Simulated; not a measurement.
The numbers below are computed, except where a source is named.
Species: Cf XXXIII. Configuration: [Kr] 4d10 4f14 5s1.5 5p4.5 (fractional occupations, a model configuration).

Code: a radial shooting solver on a logarithmic mesh with Libxc functionals. Model: scalar-relativistic Kohn-Sham, LDA (Slater exchange, Perdew-Wang correlation), spin-polarised, spherical densities, finite nucleus; open shells are filled with parallel spins first (spin-orbit coupling, left out, can overturn this in heavy ions); Fermi nuclear charge, rms radius 5.84 fm (estimated from 0.836 A^(1/3) + 0.57 fm).

Energy parts (eV):
total: -882680.52
kinetic: 1069002.21
electron-nucleus: -2197289.61
Hartree: 258522.63
exchange-correlation: -12915.74

Orbitals (lengths in bohr, moments of r in powers of bohr; <r^-3> diverges for s and p1/2; r(max) is where P^2 peaks):
orbital,occ.,eigenvalue (eV),r(max),<r^4>,<r^-3>,<r>
1s up,1,-136366.9,0.007219,1.392e-07,-,0.01241
1s down,1,-136365.9,0.007219,1.392e-07,-,0.01241
2s up,1,-26923.02,0.04373,0.00001842,-,0.05201
2s down,1,-26922.46,0.04373,0.00001842,-,0.05201
2p up,3,-22036.79,0.03807,0.00001793,62430,0.04935
2p down,3,-22036.12,0.03807,0.00001793,62430,0.04935
3s up,1,-7635.527,0.1242,0.0006451,-,0.1343
3s down,1,-7634.949,0.1242,0.0006450,-,0.1343
3p up,3,-6297.420,0.1285,0.0008069,15570,0.1399
3p down,3,-6296.814,0.1285,0.0008069,15570,0.1399
3d up,5,-5247.577,0.1053,0.0006262,1630,0.1276
3d down,5,-5246.995,0.1053,0.0006262,1630,0.1276
4s up,1,-2684.824,0.2747,0.01228,-,0.2871
4s down,1,-2683.906,0.2747,0.01227,-,0.2870
4p up,3,-2244.109,0.2962,0.01733,4326,0.3109
4p down,3,-2243.069,0.2962,0.01729,4329,0.3108
4d up,5,-1841.629,0.2977,0.02066,422.0,0.3194
4d down,5,-1840.464,0.2977,0.02059,422.5,0.3192
4f up,7,-1432.824,0.2533,0.01972,98.63,0.3064
4f down,7,-1431.661,0.2532,0.01960,98.79,0.3060
5s up,1,-1253.959,0.5443,0.1555,-,0.5517
5s down,0.5,-1249.677,0.5437,0.1553,-,0.5513
5p up,3,-1093.217,0.5956,0.2217,1399,0.6016
5p down,1.5,-1088.744,0.5952,0.2221,1400,0.6016

The highest occupied level is 5p down at -1088.7 eV. Spin moment in Bohr magnetons: 2. Summed over all electrons, <r^2> = 6.247 bohr^2, which gives a Langevin (diamagnetic) susceptibility term of -4.95 x 10^-6 cm^3/mol. The electron density at the nucleus is 1.143e+07 e/bohr^3 (large components only). The spin density at the nucleus is 8002 e/bohr^3 (1s -4, 2s 13, 3s 8, 4s -7, 5s 7991). The density falls to 0.001 e/bohr^3 at r = 1.35 bohr.

The calculation behind this took 0.25 s on one thread (processor not recorded).
